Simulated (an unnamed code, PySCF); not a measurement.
Here is a job for the unnamed code.
Unnamed-code input:
```yaml
crystal:
  periodic: [false, false, false]
  atoms:
    - {symbol: C, position_ang: [1.49740000, 0.21070000, 0.26420000]}
    - {symbol: C, position_ang: [0.09340000, 0.38200000, -0.30340000]}
    - {symbol: O, position_ang: [-0.62200000, 1.41610000, 0.34790000]}
    - {symbol: C, position_ang: [-0.71930000, -0.91880000, -0.22110000]}
    - {symbol: O, position_ang: [-2.00020000, -0.74760000, -0.76880000]}
    - {symbol: H, position_ang: [2.03680000, 1.15230000, 0.20750000]}
    - {symbol: H, position_ang: [1.44840000, -0.10470000, 1.30570000]}
    - {symbol: H, position_ang: [2.04010000, -0.54110000, -0.30040000]}
    - {symbol: H, position_ang: [0.14120000, 0.70250000, -1.34960000]}
    - {symbol: H, position_ang: [-0.59560000, 1.25210000, 1.29830000]}
    - {symbol: H, position_ang: [-0.23270000, -1.71600000, -0.78560000]}
    - {symbol: H, position_ang: [-0.79530000, -1.23070000, 0.83530000]}
    - {symbol: H, position_ang: [-2.29210000, 0.14330000, -0.52990000]}
basis:
  gaussian:
    orbitals: STO-3G
total_charge: -1
magnetization: {spin_polarized: true, initial_magnetization: 1}
correlation: {method: ccsd_t, electrons: outside_noble_gas}
accuracy: high
```

Problem. Write the same job for PySCF.

Solution. Several could match; the one computed here: 
```python
from pyscf import gto, scf, cc

mol = gto.M(
    atom='''
C     1.49740000    0.21070000    0.26420000
C     0.09340000    0.38200000   -0.30340000
O    -0.62200000    1.41610000    0.34790000
C    -0.71930000   -0.91880000   -0.22110000
O    -2.00020000   -0.74760000   -0.76880000
H     2.03680000    1.15230000    0.20750000
H     1.44840000   -0.10470000    1.30570000
H     2.04010000   -0.54110000   -0.30040000
H     0.14120000    0.70250000   -1.34960000
H    -0.59560000    1.25210000    1.29830000
H    -0.23270000   -1.71600000   -0.78560000
H    -0.79530000   -1.23070000    0.83530000
H    -2.29210000    0.14330000   -0.52990000
''',
    basis='sto-3g',
    charge=-1,
    spin=1,
    verbose=4,
)

mf = scf.UHF(mol)
mf.kernel()

mycc = cc.CCSD(mf, frozen=5)
mycc.kernel()
et = mycc.ccsd_t()
print('E(CCSD(T)) = %.10f' % (mycc.e_tot + et))
```

Both were run: the unnamed code gave -264.334133 Eh and PySCF -264.334133 Eh, 0.000 mEh apart.
